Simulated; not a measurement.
AgCl, singlet, geometry from GFN2-xTB (such geometries of metal compounds can be far from the true shape) (core potentials on Ag); BLYP/def2-SV(P).

Starting point, a job that works:

The program was given this input:
Input:
```yaml
crystal:
  periodic: [false, false, false]
  atoms:
    - {symbol: Ag, position_ang: [-0.00000000, -0.00000000, -0.58724977]}
    - {symbol: Cl, position_ang: [0.00000000, 0.00000000, 1.62357288]}
basis:
  gaussian:
    orbitals: def2-SV_P_.json
hamiltonian:
  xc: blyp
```
The basis file holds def2-SV(P) in the JSON format of the Basis Set Exchange.

It converges to -606.99581 Eh.

Edit:
```diff
 crystal:
-  periodic: [false, false, false]
+  periodic: [true, true, true]
   atoms:
```

Question: What does the program do after this edit?

Answer: periodic was left true beside a Gaussian basis. The program stops before any SCF cycle: `Error: YAML parse error: error: line 2 column 3: crystal: missing field 'lattice' (a structure is typed as 'lattice' and 'atoms', a molecule's as 'atoms' in Å alone, or read from a run's directory, 'checkpoint')`.

Edit:
Input:
```diff
   gaussian:
-    orbitals: def2-SV_P_.json
+    orbital: def2-SV_P_.json
 hamiltonian:
```

Question: Predict the outcome of the edited job.

Answer: A key is misspelt. The program stops before any SCF cycle: `Error: YAML parse error: error: line 8 column 5: unknown field 'orbital', expected one of orbitals, fitting, final_grid, nuclear_model, ghost_atoms, point_charges, symmetry_tolerance_ang, pivot_positions_ang, initial_orbitals, maximum_overlap, occupation`.

Edit:
```diff
   xc: blyp
+magnetization: {spin_polarized: true, initial_magnetization: 2}
```

Question: What happens when this is run?

Answer: 2 unpaired electrons were typed, another state of the same parity. The run ends without an error, but with the wrong result: -606.89073 Eh against -606.99581 Eh for the correct input (65.9 kcal/mol). Signs: <S^2> 2.00 in place of 0.00.

Edit:
Input:
```diff
   atoms:
-    - {symbol: Ag, position_ang: [-0.00000000, -0.00000000, -0.58724977]}
-    - {symbol: Cl, position_ang: [0.00000000, 0.00000000, 1.62357288]}
+    - {symbol: Ag, position_ang: [-0.00000000, -0.00000000, -1.10974123]}
+    - {symbol: Cl, position_ang: [0.00000000, 0.00000000, 3.06810809]}
 basis:
```

Question: What happens when this is run?

Answer: Coordinates in bohr were typed under position_ang. The run ends without an error, but with the wrong result: -606.91173 Eh against -606.99581 Eh for the correct input (52.76 kcal/mol).
